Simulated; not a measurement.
The gradient vanishes at this geometry of TaH4 (point group D4h).

```xyz
5

Ta     0.0000     0.0000     0.0000
H      1.8449     0.0000     0.0000
H      0.0000     1.8449     0.0000
H     -1.8449     0.0000     0.0000
H      0.0000    -1.8449     0.0000
```
Charge 0, spin multiplicity 2.

Q: A frequency calculation with MP2/def2-TZVP with def2 ECPs, unrestricted, no frozen orbitals as run follows. What does it show?

A: Saddle of order 4, 1166i, 926i, 883i, 883i cm⁻¹. Harmonic wavenumbers (cm⁻¹): 1166i, 926i, 883i, 883i, 788, 1726 (the lowest ones). The lowest imaginary mode moves mainly H2, H3, H4, H5. Stepping along it and relaxing lowers the energy by 53.1 kcal/mol: the bonds are kept, in a shape that is tetrahedral (that point against this one: H–Ta 1.77 against 1.84 Å; sorted bond angles differing by up to 65°, perhaps another electronic state), and the point group is then D2d (minimum). At the final point <S²> of the reference = 0.76. Spin–orbit coupling is left out, which matters for heavy atoms. The multiplicity was held at 2; other spin states were not compared, and one may lie lower.
